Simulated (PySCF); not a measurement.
Caution: the highest occupied level lies above zero, a sign of self-interaction error and of too few diffuse functions. This singlet lies 0.62 eV below the relaxed triplet at the level frozen-core CCSD(T)/aug-cc-pVTZ.

Cartesian coordinates (Å):
SMILES: [B-](F)B
```xyz
5

B     -0.6301     0.0021     0.0111
B      0.8898    -0.0029    -0.0148
F      2.2236    -0.0075    -0.0376
H     -1.2378     1.0467     0.0551
H     -1.2456    -1.0385    -0.0138
```
Charge -1, spin multiplicity 1.

Q: Predict the HOMO and total energy from PBE-D3(BJ)/def2-TZVPD // B3LYP-D3(BJ)/def2-TZVPD (PySCF).

A: 
```
Quantity             Value
------------  ------------
HOMO               2.04 eV
total energy  -150.6212 Ha
```
